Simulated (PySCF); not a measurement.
A side-by-side comparison of computed properties.

First species: C5H9BO2.
Bonds: C1–C2 (double), C2–C3 (double), C3–B4, B4–O5, O5–C6, B4–O7, O7–C8. Hydrogens: H9, H10 on C1; H11 on C3; H12, H13, H14 on C6; H15, H16, H17 on C8.

Second species: C₅H₉BO₂.
Cartesian coordinates in Å at the PBE0-D3(BJ)/def2-SVP level; atoms count from 1:
```xyz
17
C5H9BO2 angstrom
B     -2.532    0.446   -0.670
O     -2.653   -0.016    0.605
C     -1.353   -0.096    1.165
C     -0.397    0.456    0.081
C      0.703   -0.488   -0.297
C      2.014   -0.419    0.435
C      1.925    0.025   -0.993
O     -1.251    0.727   -1.031
H     -3.470    0.592   -1.405
H     -1.124   -1.146    1.411
H     -1.316    0.488    2.097
H      0.051    1.415    0.399
H      0.349   -1.483   -0.589
H      2.527   -1.356    0.665
H      2.128    0.351    1.204
H      2.375   -0.603   -1.764
H      1.973    1.097   -1.205
```

Levels: B3LYP/def2-SVPD for dipole moment, HOMO energy, LUMO energy, HOMO–LUMO gap, static isotropic polarisability and electronic spatial extent ⟨r²⟩ about the centre of nuclear charge; TDDFT B3LYP/def2-SVPD for lowest singlet excitation; TDA B3LYP/def2-SVPD for lowest triplet excitation (Tamm–Dancoff); ΔSCF B3LYP/def2-SVPD for vertical ionisation energy; PBE0-D3(BJ)/def2-SVP for rotational constant A and rotational constant C. Geometries: PBE0-D3(BJ)/def2-SVP. Each structure is a single optimised conformer of the isolated species, non-relativistic unless stated; the electronic structure was computed with PySCF and density fitting.

The conformers computed, where there is a choice (atom-mapped SMILES and torsion angles):
- `[CH2:1]=[C:2]=[CH:3][B:4]([O:5][CH3:6])[O:7][CH3:8]`: C2–C3–B4–O5 -179°, C3–B4–O5–C6 0°, C3–B4–O7–C8 -179°
- `[BH:1]1[O:2][CH2:3][C@@H:4]([CH:5]2[CH2:6][CH2:7]2)[O:8]1`: C3–C4–C5–C6 -91°

| property | column X | column Y |
| --- | --- | --- |
| dipole moment | 1.17 D | 2.54 D |
| HOMO energy | -7.19 eV | -7.88 eV |
| LUMO energy | -0.81 eV | 0.27 eV |
| HOMO–LUMO gap | 6.38 eV | 8.15 eV |
| lowest singlet excitation | 4.99 eV | 7.21 eV |
| lowest triplet excitation (Tamm–Dancoff) | 4.22 eV | 6.63 eV |
| static isotropic polarisability | 88.4 au | 75.2 au |
| vertical ionisation energy | 9.33 eV | 10.01 eV |
| electronic spatial extent ⟨r²⟩ about the centre of nuclear charge | 1254 bohr² | 1012 bohr² |
| rotational constant A | 2.652 GHz | 5.371 GHz |
| rotational constant C | 0.929 GHz | 1.178 GHz |

Q: Which column belongs to which species?

A: Column X is the first species and column Y the second. The first has 17 atoms and 60 electrons, the second 17 and 60.

Q: How does each property change from the first species to the second?

A: dipole moment +1.37 D; HOMO energy -0.69 eV; LUMO energy +1.08 eV; HOMO–LUMO gap +1.77 eV; lowest singlet excitation +2.22 eV; lowest triplet excitation (Tamm–Dancoff) +2.41 eV; static isotropic polarisability -13.2 au; vertical ionisation energy +0.68 eV; electronic spatial extent ⟨r²⟩ about the centre of nuclear charge -242 bohr²; rotational constant A +2.719 GHz; rotational constant C +0.249 GHz.

On the first: The ΔSCF ionisation energy exceeds −ε(HOMO) by 2.14 eV with B3LYP. S1 lies 1.39 eV below the HOMO–LUMO gap; its leading configuration is HOMO→LUMO, weight 0.99.

On the second: The ΔSCF ionisation energy exceeds −ε(HOMO) by 2.13 eV with B3LYP. In atomic units the dipole is 1.00 e·bohr (1 au = 2.5417 D).

Wall-clock times with 17 atoms in the input: PBE0-D3(BJ)/def2-SVP geometry optimisation (2 runs), 1.8 to 3.3 min each; TDDFT B3LYP/def2-SVPD (2 runs), 6.1 to 8.1 min each. They ran on one thread of Arm Neoverse N1 or Arm Neoverse V2. The times give a sense of scale, and aren't a controlled comparison. The hosts were shared, so the times are rough.
